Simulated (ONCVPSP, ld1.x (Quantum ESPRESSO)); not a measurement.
# Hardness and transferability of assorted potentials

Generated with ld1.x 7.5 (TM, RRKJ, ultrasoft, PAW), atompaw 4.2 or ONCVPSP 4.0.1. The cutoff is in Ry: for ld1.x and atompaw files where the sum of valence levels is converged to 10 mRy in a Bessel basis, for ONCV files where the hardest occupied wave has 1 mHa per electron of residual kinetic energy. The error is the largest all-electron minus pseudo excitation energy over each file’s own test configurations (ionisations up to +4, promotions, holes and added fractions of an electron), all of which were solved. The labels leave out finer settings (local radius, basis sizes, second energies), which also bear on the numbers. Spin-polarised tests are not counted. The rows are a selection from randomly drawn settings: files with unsolved tests, undetermined cutoffs or missed reference levels are left out.

A true bound ghost makes a file unfit for plane-wave use even where its test errors are small: the radial tests pick states by their node count and pass the ghost by.

```csv
element,potential,cutoff (Ry),largest error (meV),bound ghosts
B,"RRKJ, PBEsol, scalar-relativistic, rc 1.70/3.10/3.25 (spd), local p, core correction yes, reference 2s1 2p2",21,+487,none
F,"ONCV, PBE, fully relativistic, rc 0.80/1.80/1.70 (spd), local smoothed, core correction yes, reference 2s2 2p4, qcut 9.8/6.6/5.5, projectors 2/3/2",104,+7674,none
F,"ONCV, LDA (Perdew-Wang 92), scalar-relativistic, rc 0.80/1.05 (sp), local smoothed, core correction yes, reference 2s2 2p5, qcut 6.9/14.2, projectors 3/2",317,+168,s
Si,"TM semilocal, LDA (PZ), non-relativistic, rc 1.65/1.85/1.55 (spd), local s, core correction no, reference 3s2 3p0",18,+99,none
Sr,"ONCV, PBE, scalar-relativistic, rc 1.80/2.82/1.80 (spd), local d, core correction yes, reference 4s2 4p6 5s1 5p1, qcut 8.1/5.6/4.6, projectors 3/2/0",38,-2.4,none
Zr,"ONCV, PBE, fully relativistic, rc 2.25/2.05/2.70 (spd), local smoothed, core correction yes, reference 4s2 4p6 4d2 5s1.5, qcut 6.2/6.2/7, projectors 2/2/2",26,-3.9,none
Pm,"ONCV, PBEsol, scalar-relativistic, rc 2.86/2.65/3.45/3.75 (spdf), local smoothed, core correction yes, reference 5s2 5p6 5d1 6s1, qcut 5.7/4.2/3.6/3, projectors 2/3/1/2",18,+12,none
Tb,"TM, LDA (PZ), scalar-relativistic, rc 3.15/3.60/2.65/3.20 (spdf), local s, core correction no, reference 5d1 6s1.5 6p0",15,+176,none
Pu,"ONCV, PBE, scalar-relativistic, rc 2.60/1.90/3.55/1.75 (spdf), local smoothed, core correction yes, reference 5f5.5 6s2 6p6 6d0.5 7s2, qcut 3.6/5/5.1/9.7, projectors 2/2/3/1",73,-28,s
```

Fill in the row for As: ONCV, LDA (Perdew-Wang 92), scalar-relativistic, rc 1.25/1.90 (sp), local smoothed, core correction yes, reference 4s1.75 4p3.25, qcut 4.8/4.3, projectors 1/2.

cutoff 62 Ry, largest error +25 meV, bound ghosts: none.

Time and hardware: 10 timed runs behind this took 2.4 to 9.2 s of wall time each (median 4.6 s), on one thread (processor not recorded).
